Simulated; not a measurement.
Results of a calculation; reference values are marked as such.
All-electron atom: Po2+ in [Xe] 4f14 5d9 6s2 6p2 6d1 (not the ground configuration). Code: a radial shooting solver on a logarithmic mesh with Libxc functionals. Model: scalar-relativistic Kohn-Sham, SCAN, spin-polarised, spherical densities, finite nucleus; open shells are filled with parallel spins first (spin-orbit coupling, left out, can overturn this in heavy ions); meta-GGA in the generalised Kohn-Sham scheme; Fermi nuclear charge, rms radius 5.5628 fm. Some entries of the table are withheld. Estimate them.

orbital  occ.  eigenvalue (hartree)  r(max) (bohr)  <1/r> (bohr^-1)
1s up       1             -3430.475       0.009479            105.2
1s down     1             -3430.473       0.009479            105.2
2s up       1             -621.1802        0.05521            24.75
2s down     1             -621.1756        0.05521            24.75
2p up       3             -530.0317        0.04622            21.54
2p down     3             -530.0264        0.04622            21.54
3s up       1             -152.0703         0.1556            9.175
3s down     1             -152.0673         0.1556            9.174
3p up       3             -125.9860         0.1563            8.246
3p down     3             -125.9824         0.1563            8.246
3d up       5             -100.0965         0.1277            7.714
3d down     5             -100.0911         0.1277            7.714
4s up       1             -36.42976         0.3496            3.957
4s down     1             -36.42129         0.3496            3.956
4p up       3             -27.84651         0.3694            3.549
4p down     3             -27.83891         0.3694            3.548
4d up       5             -18.11343         0.3747            3.194
4d down     5             -18.10445         0.3748            3.195
4f up       7              -7.47158         0.3350            2.814
4f down     7              -7.46044         0.3350            2.816
5s up       1              -7.45759         0.7530            1.689
5s down     1              -7.41053         0.7518            1.691
5p up       3              -5.00648         0.8384            1.460
5p down     3              -4.95645         0.8385            1.461
5d up       5              -2.22697         0.9850            1.143
5d down     4              -2.17134         0.9841            1.147
6s up       1                   (1)          1.716           0.6763
6s down     1                   (2)          1.706           0.6846
6p up       2              -0.94029          2.092           0.5395
6d up       1              -0.43336          3.010           0.3599

Answer. 
(1) 6s up eigenvalue (hartree): -1.46028
(2) 6s down eigenvalue (hartree): -1.39195

Time and hardware: the calculation behind this needed 0.37 s on one thread (processor not recorded).
